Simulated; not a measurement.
`CC([SiH3])CCl` + `C[O][Hf]([NH2])([OH])[OH]` → `C[O][Hf]([NH2])([OH])[O][SiH3]` + `CCCCl`  (ligand exchange at the Si–C bond)

Calculated with an electronic-structure code (gas phase, PBE0-D4/def2-TZVP geometries, no zero-point term in ΔE). CBS: MP2 limit from def2 TZ/QZ plus the TZ coupled-cluster correction, frozen cores. Functionals use def2-TZVPP. def2 core potentials past Kr. For Hf outer-core shells are correlated without core-valence functions, which leaves a few kJ/mol of doubt a bond. One conformer a species, not always the lowest.

`CC([SiH3])CCl`:

Cartesian coordinates in Å:
```
C 0.076 1.422 0.503
C 0.413 0.064 -0.103
Si -0.074 -1.335 1.073
C -0.238 -0.159 -1.449
Cl 0.320 1.013 -2.692
H 0.384 2.231 -0.163
H 0.578 1.565 1.462
H -1.000 1.522 0.672
H 1.500 -0.016 -0.233
H 0.297 -2.657 0.500
H -1.545 -1.313 1.306
H 0.622 -1.153 2.374
H -0.012 -1.144 -1.856
H -1.322 -0.040 -1.395
```

`C[O][Hf]([NH2])([OH])[OH]`:

```xyz
13

C     1.598    1.773    0.393
O     0.767    0.804   -0.143
Hf   -0.524   -0.599   -0.422
N    -1.245   -1.269    1.371
O    -2.032    0.126   -1.396
O     0.365   -2.097   -1.272
H     2.639    1.598    0.096
H     1.310    2.771    0.041
H     1.552    1.772    1.489
H    -2.067   -0.920    1.841
H    -0.857   -2.025    1.916
H    -2.507    0.588   -2.078
H     1.000   -2.523   -1.837
```

`C[O][Hf]([NH2])([OH])[O][SiH3]`:

Cartesian coordinates in Å:
```
C 2.530 -1.590 -0.053
O 1.499 -0.721 0.269
Hf 0.013 0.393 0.744
N 0.597 2.338 0.540
O -0.620 0.192 2.555
O -1.443 -0.007 -0.513
Si -2.636 -0.145 -1.606
H 3.457 -1.036 -0.237
H 2.712 -2.299 0.762
H 2.287 -2.161 -0.956
H 0.304 3.096 1.139
H 1.223 2.705 -0.162
H -0.859 -0.187 3.394
H -2.183 0.332 -2.942
H -3.821 0.659 -1.198
H -3.058 -1.568 -1.737
```

`CCCCl`:

Cartesian coordinates in Å:
```
C -0.311 1.081 -0.650
C -0.110 -0.412 -0.472
C 0.238 -0.821 0.940
Cl 1.820 -0.168 1.463
H 0.600 1.630 -0.405
H -0.580 1.318 -1.681
H -1.110 1.450 -0.002
H 0.669 -0.776 -1.150
H -1.030 -0.948 -0.738
H 0.311 -1.903 1.038
H -0.496 -0.450 1.657
```

Problem. Is it downhill or uphill in electronic energy at CCSD(T)/CBS, and by how much? (An estimate is asked.)

Solution. Computed: Downhill: ΔE = -31.1 kcal/mol.

Problem. What do these levels give: PBE-D4, r2SCAN-D4, ωB97X-V, ωB97M-V, HF/def2-TZVPP, CCSD/def2-TZVPP, CCSD(T)/def2-TZVPP, HF/def2-QZVPP, MP2/def2-QZVPP, SCS-MP2/def2-QZVPP, HF/CBS(def2), MP2/CBS(def2)? (An estimate is asked.)

Solution. The calculation gave: PBE-D4 -27.3, r2SCAN-D4 -30.6, ωB97X-V -30.9, ωB97M-V -30.4, HF/def2-TZVPP -38.7, CCSD/def2-TZVPP -32.8, CCSD(T)/def2-TZVPP -31.9, HF/def2-QZVPP -39.1, MP2/def2-QZVPP -31.3, SCS-MP2/def2-QZVPP -33.0, HF/CBS(def2) -39.2, MP2/CBS(def2) -30.8 kcal/mol.

Largest T1 diagnostic among the species: 0.015.

In def2-TZVPP, CCSD(T) changes the Hartree–Fock value by +6.8 kcal/mol (the triples alone add +1.0 kcal/mol) and MP2 changes it by +7.0 kcal/mol. The D4 term adds +1.6 kcal/mol with B3LYP and +0.8 kcal/mol with PBE0; it sums over pairs of atoms, weighted by their polarisabilities, and B3LYP, whose exchange is more repulsive, gets the larger term.

B3LYP here is the variant with VWN-RPA as its local correlation; programs differ in this.

Wall-clock times of runs on species here (11 to 16 atoms): PBE0-D4/def2-TZVPP single point (4 runs), 2 to 4.2 s each on 2 to 4 threads, plus one NVIDIA H100 GPU for 2 of the runs; B97M-V/def2-TZVPP single point (3 runs), 3.5 to 14 s each on 2 threads, plus one NVIDIA H100 GPU for 2 of the runs; wB97X-V/def2-TZVPP single point (4 runs), 3.7 to 12 s each on 2 to 4 threads, plus one NVIDIA H100 GPU for 2 of the runs; wB97M-V/def2-TZVPP single point (4 runs), 4.5 to 17 s each on 2 to 4 threads, plus one NVIDIA H100 GPU for 2 of the runs; PBE0-D4/def2-TZVP relaxation (4 runs), 22 s to 2.1 min each on 2 to 4 threads, plus one NVIDIA H100 GPU for 2 of the runs; CCSD(T)/def2-TZVPP single point (4 runs), 6.5 s to 11 min each on 2 to 4 threads, plus one NVIDIA H100 GPU for 2 of the runs. They ran on various AMD EPYC and Arm Neoverse processors (where recorded). Some hosts and some GPUs were shared, and the program was a development build.
